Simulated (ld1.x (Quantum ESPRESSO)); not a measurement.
Transferability test, TM semilocal potential for Md (Z = 101)

* Element: Md (Z = 101)
* Generator: ld1.x (Quantum ESPRESSO) 7.5
* Type: norm-conserving Troullier–Martins (semilocal form)
* Functional: LDA (PZ)
* Relativity: scalar-relativistic
* Frozen core: [Xe] 4f14 5d10
* Valence charge: 23
* Reference configuration: 5f13 6s2 6p6 6d0 7s1 7p0 (charge +1)
* Partial waves: 6s (bound): rc 1.35 bohr; 6d (bound, empty): rc 2.60 bohr; 5f (bound): rc 1.50 bohr; 6p (bound): rc 1.80 bohr
* Local potential: the p channel
* Core correction: a·sin(br)/r model core, default radius (core density twice the valence density)

Occupied shells without a wave of their own: 7s. They enter only through the test configuration that unscreens the potential, and ld1.x also counts them in the model core charge.

Energies are relative to the spin-unpolarised reference configuration 5f13 6s2 6p6 6d0 7s1 7p0; without spin polarisation the order of configurations can differ from experiment. Spin-polarised rows fill each open shell by Hund’s rule, majority spin first. Not all tests gave a result: 1 of 9 tests not solved or not reliable. Left out of the table: 5f13 6s2 6p6 6d0 7s0 7p2 (solver errors, printed error -8.1 eV).

ld1.x takes every shell without a wave as core, so the model core holds the 7s electrons as well and exchange and correlation see them twice. This cancels in the reference configuration, but the file is broken for other ones, and its errors say nothing about a proper core correction.

| valence configuration | charge | ΔE all-electron (eV) | error AE − PS (meV) |
| --- | --- | --- | --- |
| 5f13 6s2 6p6 6d0 7s2 7p0 | 0 | -7.089 | -21 |
| 5f13 6s2 6p6 6d0 7s0 7p0 | +2 | 13.052 | -322 |
| 5f12 6s2 6p6 6d0 7s0 7p0 | +3 | 41.273 | -474 |
| 5f13 6s2 6p6 6d0.5 7s1.5 7p0 | 0 | -5.212 | -49 |
| 5f13 6s1 6p6 6d0 7s2 7p0 | +1 | 61.177 | +8.2 |
| 5f13 6s2 6p6 6d1 7s0 7p0 | +1 | 3.634 | -109 |
| 5f13 6s2 6p6 6d0 7s1 7p0 (spin-polarised) | +1 | -0.325 | -27 |
| 5f13 6s2 6p6 6d0 7s2 7p0 (spin-polarised) | 0 | -7.219 | -9.7 |

Levels in the configuration 5f13 6s2 6p6 6d0.5 7s1.5 7p0:

```tsv
level	all-electron (eV)	pseudo (eV)
5f	-5.622	-5.537
6s	-62.371	-62.286
6p	-25.570	-25.486
6d	-0.671	-0.529
7s	-4.427	-4.338
```

These tests converged, but a pseudo level misses the all-electron one widely, so the file describes the atom poorly there or has found another state: 5f12 6s2 6p6 6d0 7s0 7p0: empty 7p by 12.0 eV.

The calculation behind this took 3.3 s on one thread (processor not recorded).
